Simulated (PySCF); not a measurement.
## Level dependence for 2-Iodopyridine, C₅H₄IN

Geometry:
```csv
atom,x (Å),y (Å),z (Å)
I1,2.867,-1.412,-0.388
C2,0.906,-0.616,-0.246
C3,0.741,0.771,-0.316
C4,-0.559,1.259,-0.223
C5,-1.615,0.362,-0.066
C6,-1.319,-0.997,-0.009
N7,-0.076,-1.472,-0.098
H8,1.596,1.436,-0.439
H9,-0.743,2.335,-0.274
H10,-2.647,0.708,0.010
H11,-2.115,-1.739,0.115
```

Two-component X2C with spin–orbit coupling, PySCF, PBE0-D3(BJ)/def2-SVP geometry. At PBE/pcSseg-1 (x2c-TZVPall-2c with free s on I), spin–orbit X2C: σ(I, atom 1), ppm = 4251; σ(C2), ppm = 54.5; Vzz(I, atom 1), au = 11.480.

Problem. How do these values move with PBE0/pcJ-1 (dyall-v2z on I), spin–orbit X2C; B3LYP/pcJ-1 (dyall-v2z on I), spin–orbit X2C; BHandHLYP/pcJ-1 (dyall-v2z on I), spin–orbit X2C; KT2/pcJ-1 (dyall-v2z on I), spin–orbit X2C; PBE/pcJ-1 (dyall-v2z on I), spin–orbit X2C?

Solution. 
| level | σ(I, atom 1), ppm | σ(C2), ppm | Vzz(I, atom 1), au | basis functions |
| --- | --- | --- | --- | --- |
| PBE0/pcJ-1 (dyall-v2z on I), spin–orbit X2C | 4463 | 62.2 | 11.987 | 323 |
| B3LYP/pcJ-1 (dyall-v2z on I), spin–orbit X2C | 4337 | 56.8 | 12.102 | 323 |
| BHandHLYP/pcJ-1 (dyall-v2z on I), spin–orbit X2C | 4560 | 67.6 | 12.556 | 323 |
| KT2/pcJ-1 (dyall-v2z on I), spin–orbit X2C | 4377 | 69.9 | 11.272 | 323 |
| PBE/pcJ-1 (dyall-v2z on I), spin–orbit X2C | 4264 | 53.5 | 11.516 | 323 |

σ(I, atom 1), ppm: from 4251 (PBE/pcSseg-1 (x2c-TZVPall-2c with free s on I), spin–orbit X2C) to 4560 (BHandHLYP/pcJ-1 (dyall-v2z on I), spin–orbit X2C). σ(C2), ppm: from 53.5 (PBE/pcJ-1 (dyall-v2z on I), spin–orbit X2C) to 69.9 (KT2/pcJ-1 (dyall-v2z on I), spin–orbit X2C). Vzz(I, atom 1), au: from 11.272 (KT2/pcJ-1 (dyall-v2z on I), spin–orbit X2C) to 12.556 (BHandHLYP/pcJ-1 (dyall-v2z on I), spin–orbit X2C).

Time and hardware: 6 timed runs behind this (inputs of 11 atoms) took 86 s to 7.1 min of wall time each (median 3.4 min), on one thread of Arm Neoverse V1 or Arm Neoverse V2. Among them: KT2/pcJ-1 I:dyall-v2z NMR shielding, 86 s; PBE/pcJ-1 I:dyall-v2z NMR shielding, 1.9 min; B3LYP/pcJ-1 I:dyall-v2z NMR shielding, 5 min; BHandHLYP/pcJ-1 I:dyall-v2z NMR shielding, 5.7 min; PBE0/pcJ-1 I:dyall-v2z NMR shielding, 7.1 min. The times give a sense of scale, and aren't a controlled comparison. The hosts were shared with other jobs.
